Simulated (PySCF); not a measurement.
ClFGaHO, SMILES [OH][Ga]([F])[Cl]. Atoms are numbered in the order given.

```xyz
5

Ga    -0.0061     0.2873     0.0000
F     -1.5689     1.0632     0.0000
Cl     0.0845    -1.8199     0.0000
O      1.4495     1.2796     0.0000
H      1.2763     2.2288     0.0000
```

The structure is a stationary point at ωB97X-D3(BJ)/def2-SVP. Other conformers were not sampled.

Method: PBE0/def2-TZVPD (PySCF).

Atomic charges (e):

| atom | meta-Löwdin | IAO |
|---|---|---|
| Ga1 | 1.13 | 1.20 |
| F2 | -0.51 | -0.53 |
| Cl3 | -0.26 | -0.28 |
| O4 | -0.71 | -0.76 |
| H5 | 0.35 | 0.38 |
